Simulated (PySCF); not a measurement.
Molecule: (GeH3)2PPF2 (FP(F)[P]([GeH3])[GeH3], F₂Ge₂H₆P₂).

Molfile (atoms numbered from 1):
```
F2Ge2H6P2
     RDKit          3D

 12 11  0  0  0  0  0  0  0  0999 V2000
    2.7229   -1.3784    1.2759 F   0  0  0  0  0  0  0  0  0  0  0  0
    1.1087   -1.3706    1.2835 P   0  0  0  0  0  0  0  0  0  0  0  0
    0.8594   -2.8757    0.7412 F   0  0  0  0  0  0  0  0  0  0  0  0
    0.7961   -0.3479   -0.6747 P   0  0  0  0  0  0  0  0  0  0  0  0
   -1.4976   -0.7840   -0.6220 Ge  0  0  0  0  0  4  0  0  0  0  0  0
    0.6841    1.7896    0.2573 Ge  0  0  0  0  0  4  0  0  0  0  0  0
   -2.2218    0.4210   -1.2437 H   0  0  0  0  0  0  0  0  0  0  0  0
   -1.9781   -0.9903    0.8295 H   0  0  0  0  0  0  0  0  0  0  0  0
   -1.7587   -2.0552   -1.4403 H   0  0  0  0  0  0  0  0  0  0  0  0
    0.0844    1.7571    1.6774 H   0  0  0  0  0  0  0  0  0  0  0  0
   -0.1992    2.6433   -0.6662 H   0  0  0  0  0  0  0  0  0  0  0  0
    2.1082    2.3637    0.3104 H   0  0  0  0  0  0  0  0  0  0  0  0
  1  2  1  0
  2  3  1  0
  2  4  1  0
  4  5  1  0
  4  6  1  0
  5  7  1  0
  5  8  1  0
  5  9  1  0
  6 10  1  0
  6 11  1  0
  6 12  1  0
M  END
```

Geometry PBE0-D3(BJ)/def2-SVP throughout; GIAO in PySCF 2.14.0 with density-fitted response routines, gas phase, one conformer, non-relativistic; equivalent atoms averaged; basis pcSseg-1.

Question: How do the shifts δ (against CFCl3, H3PO4, GeMe4, TMS at the same level) depend on the functional? (ppm; last column core-seconds on 1 thread of an Intel Xeon Platinum 8488C, shared host)

Answer: 
| functional | kind | F1/F3 | P2 | P4 | Ge5/Ge6 | H7/H8/H9/H10/H11/H12 | core-s |
| --- | --- | --- | --- | --- | --- | --- | --- |
| WP04 | global hybrid | -93.5 | 355.2 | -139.8 | -218.1 | 3.63 | 29 |
| B97-2 | global hybrid | -81.9 | 319.2 | -196.4 | -245.5 | 4.04 | 28 |
| BHandHLYP | global hybrid | -77.5 | 319.2 | -201.8 | -236.3 | 3.94 | 28 |
| CAM-B3LYP | range-separated hybrid | -73.9 | 337.9 | -197.2 | -253.2 | 4.01 | 42 |
| wB97X-D | range-separated hybrid | -76.8 | 328.3 | -206.3 | -248.5 | 4.05 | 40 |
| LC-wPBE | range-separated hybrid | -67.4 | 328.3 | -229.1 | -250.5 | 4.01 | 48 |

Question: Which nucleus moves most, in ppm?

Answer: P4 (phosphorus bonded to 2 Ge, P): from -229.1 ppm with LC-wPBE to -139.8 ppm with WP04. The smallest spread is 0.42 ppm, at H7/H8/H9/H10/H11/H12.

Relativistic effects, spin–orbit coupling among them, are left out; they matter for Ge and for the light atoms bonded to it.
